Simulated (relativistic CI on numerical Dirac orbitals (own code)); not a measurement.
## Hyperfine structure of Pa XLI, mass number 231

Computed by Dirac-Coulomb-Breit CI, orbitals from a KLI potential per configuration, model QED, unscaled Slater integrals (own radial code, finite nucleus).

CI space (outside the closed core [Ar] 3d10 4p6 4d10): 4s2.4f5, 4s2.4f4.5s, 4s2.4f4.5p, 4s2.4f3.5s2, 4s2.4f3.5s.5p, 4s.4f6, 4s2.4f3.5p2, 4s2.4f4.6s. Levels of other configurations are missing.

Nuclear spin I = 3/2, μ = 1.99 μN, Q = -1.72 b (tables of Stone and Pyykkö). The electronic factors are computed for point nuclear moments, without core polarisation or the Bohr-Weisskopf and QED corrections.

```
          Level   E (eV)  A (MHz)  B (MHz)
4s2.4f5 6H°_7/2   8.7416    11180    15000
4s2.4f5 6F°_1/2  12.4932    33180
```

Levels with J = 0, under 50 % of one LS term, or S terms without an open s electron are left out. Small factors come from cancelling terms and can be off by tens of per cent or more.

At this charge energies of transitions that change n are usually good to better than 1 %, and those within a shell (Δn = 0) to a few per cent. Terms inside the open d or f shell come out 10 to 20 % too wide with unscaled integrals.

Give the hyperfine levels of 4s2.4f5 6H°_7/2 relative to its centre of gravity.

With K = F(F + 1) − I(I + 1) − J(J + 1), E = AK/2 + B[¾K(K + 1) − I(I + 1)J(J + 1)]/[2I(2I − 1)J(2J − 1)]: F = 2: -67440, F = 3: -44630, F = 4: -4183, F = 5: 62480 MHz.

LS names give the leading component of a level, which can be under half, so a name can repeat, a term be missing and a line seem to break the LS rules.

The calculation behind this took 1 s of wall time on one thread (processor not recorded).
